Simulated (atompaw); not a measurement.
# Pseudopotential generation for rhodium: PAW (atompaw), PBEsol, scalar-relativistic.

Rh (Z = 45), PAW, made with atompaw 4.2.0.5 (PBEsol, scalar-relativistic). Core [Kr], reference 4d8 5s0.75 5p0 (charge +0.25). Waves: 5s (bound): rc 3.00 bohr; 5s channel at 0.2 Ry: rc 3.00 bohr; 5p (bound, empty): rc 3.00 bohr; 5p channel at 1.05 Ry: rc 3.00 bohr; 4d (bound): rc 3.00 bohr; 4d channel at 0.05 Ry: rc 3.00 bohr. Local part: bessel scheme, radius 2.55 bohr. Core correction: smooth core density matched at 1.80 bohr. Augmentation charge: sinc compensation charge, radius 2.60 bohr; PAW radius 3.00 bohr; waves and projectors: modrrkj vanderbiltortho.

All-electron outer shells of the reference configuration (PBEsol, scalar-relativistic, ld1.x):

| shell | level (eV) | outermost node (bohr) | outermost maximum (bohr) |
| --- | --- | --- | --- |
| 4s | -84.22 | 0.47 | 0.88 |
| 4p | -52.18 | 0.47 | 0.94 |
| 4d | -7.74 | 0.46 | 1.15 |
| 5s | -5.85 | 1.19 | 2.60 |
| 5p | -2.00 | 1.35 | 3.60 |

Q: Is a potential produced?

A: No. atompaw 4.2.0.5 stopped with "atompaw: The overlap operator has at least one negative eigenvalue!": the overlap operator built from these waves and projectors is not positive definite.

The atompaw run behind this lasted 3.5 s of wall time on one thread (processor not recorded).
